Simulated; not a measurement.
Reactions of C2H6ClFGe (`[CH3][Ge]([CH3])([F])[Cl]`).

Gas-phase electronic energies from the program, PBE0-D4/def2-TZVP geometries. CBS: MP2 limit from def2 TZ/QZ plus the TZ coupled-cluster correction, frozen cores. Elements past krypton have def2 core potentials. For Ge, In, Li, Sb, Se outer-core shells are correlated without core-valence functions, which leaves a few kJ/mol of doubt a bond. Scalar relativity is left out up to krypton. Each species was taken in one conformer, which may not be the lowest.

Problem. Order these by ΔE at CCSD(T)/CBS, lowest first. (Estimate.)
A. `[CH3][Ge]([CH3])([F])[Cl]` + `[CH3][Ge][Cl]` → `[CH3][GeH]([F])[Cl]` + `C[CH2][Ge][Cl]`
B. `[CH3][Ge]([CH3])([F])[Cl]` + `C[SiH](O)[SbH2]` → `[CH3][Ge]([CH3])([OH])[F]` + `C[SiH](Cl)[SbH2]`
C. `[CH3][Ge]([CH3])([F])[Cl]` + `[Li][O][Si](C)(C)C` → `C[Si](C)(C)[O][Ge]([CH3])([CH3])[Cl]` + `[Li][F]`
D. `[CH3][Ge]([CH3])([F])[Cl]` + `C[Se][SiH](O)F` → `C[Se][Ge]([CH3])([F])[Cl]` + `C[SiH](O)F`
E. `[CH3][Ge]([CH3])([F])[Cl]` + `C[SiH](O)N[SiH2]O` → `[CH3][Ge]([CH3])([CH3])[Cl]` + `O[SiH2]N[SiH](O)F`
F. `[CH3][Ge]([CH3])([F])[Cl]` + `O[SiH2][SiH](O)Cl` → `[CH3][Ge]([OH])([F])[Cl]` + `C[SiH](Cl)[SiH2]O`
G. `[CH3][Ge]([CH3])([F])[Cl]` + `N[SiH](N)[SiH3]` → `CN[SiH](N)[SiH3]` + `[CH3][GeH]([F])[Cl]`
H. `[CH3][Ge]([CH3])([F])[Cl]` + `C[Se][InH2]` → `C[Se][Ge]([CH3])([F])[Cl]` + `[CH3][InH2]`

Solution. E (-75.8 kJ/mol), C (-24.3 kJ/mol), D (-0.8 kJ/mol), B (+23.8 kJ/mol), F (+45.9 kJ/mol), A (+58.9 kJ/mol), H (+80.7 kJ/mol), G (+90.8 kJ/mol).

Largest T1 diagnostic: 0.013, for `[Li][F]`.

Wall times of runs on species here (2 to 24 atoms): PBE0-D4/def2-TZVP relaxation (23 runs), 2 s to 6.5 min each on 2 to 6 threads, plus one NVIDIA H100 GPU for 10 of the runs; PBE0-D4/def2-TZVP vibrational analysis (13 runs), 3.4 s to 7.5 min each on 2 to 4 threads, plus one NVIDIA H100 GPU for 4 of the runs. They ran on various AMD EPYC and Arm Neoverse processors (where recorded). Some hosts and some GPUs were shared, so the times are rough. The program was a development build.
